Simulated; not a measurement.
Correlation energies from several functionals, in hartree. Species: Cd+ [Kr] 4d10 5s1; P4+ [Ne] 3s1; Mo [Kr] 4d5 5s1. Calculated with a radial shooting solver on a logarithmic mesh with Libxc functionals: non-relativistic Kohn-Sham, r2SCAN, spin-polarised, spherical densities, point nucleus; meta-GGA in the generalised Kohn-Sham scheme. Every spin shell is full or empty, so the densities are truly spherical. Functionals are evaluated on that one density, not self-consistently.

| functional | Cd+ | P4+ | Mo |
|---|---|---|---|
| PW92 | -4.5078 | -0.93646 | -3.8160 |
| VWN5 | -4.5278 | -0.94127 | -3.8336 |
| PZ | -4.5051 | -0.93361 | -3.8086 |
| Wigner | -2.5021 | -0.55014 | -2.0735 |
| PBE | -2.5117 | -0.40765 | -2.0834 |
| LYP | -2.3922 | -0.46501 | -1.9999 |
| r2SCAN | -2.5173 | -0.40884 | -2.1029 |
| B95 | -3.0507 | -0.49701 | -2.5049 |
| Tao-Mo | -2.4254 | -0.36994 | -2.0002 |

Run times: 3 timed runs behind this needed 0.17 to 0.32 s of wall time each, on one thread (processor not recorded).
